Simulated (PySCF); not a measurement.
Values are calculated unless marked as measured or tabulated.
AlGeH2ClO4F

The system: AlGeH2ClO4F, a small molecule (built as: Ge site whose three back bonds go to F, Cl, OAl(OH)2; end group O); neutral, doublet. The structure, one conformer, was relaxed in the gas phase by PBE0-D3(BJ)/def2-SVP. No frequency run checks that it is a minimum.

SMILES: [O][Ge]([F])([Cl])[O][Al]([OH])[OH]

```xyz
10

Ge   -1.828   -0.837    0.092
F    -2.036   -2.252    1.045
Cl   -2.868    0.750    1.039
O    -0.145   -0.601   -0.116
Al    1.215    0.429   -0.071
O     2.695   -0.100   -0.685
O     1.027    1.964    0.599
O    -2.610   -1.033   -1.495
H     2.862   -0.957   -1.081
H     1.728    2.613    0.675
```
Atom numbers follow the order of the file, from 1.

EPR values by unrestricted B3LYP, IGLO-III on Al Cl F O, def2-TZVP-core on Ge, pcH-1 on H (-core: s and p functions uncontracted, three tight s functions added).

(1) Predict g and the largest hyperfine couplings. Where does the spin sit?

(2) How do the isotropic couplings move with BHandHLYP?

Answers

(1) g = 2.0039, 2.0064, 2.0565. The spin sits on O8 (99 %, bonded to 1 Ge) by Mulliken populations.
```
atom  isotope  isotropic (MHz)  dipolar, principal values (MHz)
  O8      17O            -41.8             -269.6, 133.5, 136.1
 Ge1     73Ge             24.2                  -0.5, -0.1, 0.7
  F2      19F            -12.0                  -10.3, 1.4, 8.9
 Cl3     35Cl              0.6                 -8.9, -8.0, 16.9
  O4      17O             -3.2                   -4.3, 2.0, 2.3
 Al5     27Al              0.7                  -0.4, -0.3, 0.7
```

(2) O8 -41.8 to -64.7 MHz, Ge1 24.2 to 25.8 MHz, F2 -12.0 to -13.2 MHz, Cl3 0.6 to 1.3 MHz.

Hyperfine couplings lack scalar relativity, which matters from Cu on.

Of two timed runs behind this (inputs of 10 atoms), the shorter took 4.8 min of wall time and the longer 5 min, on one thread of Intel Xeon Platinum 8488C. The hosts were shared with other jobs.
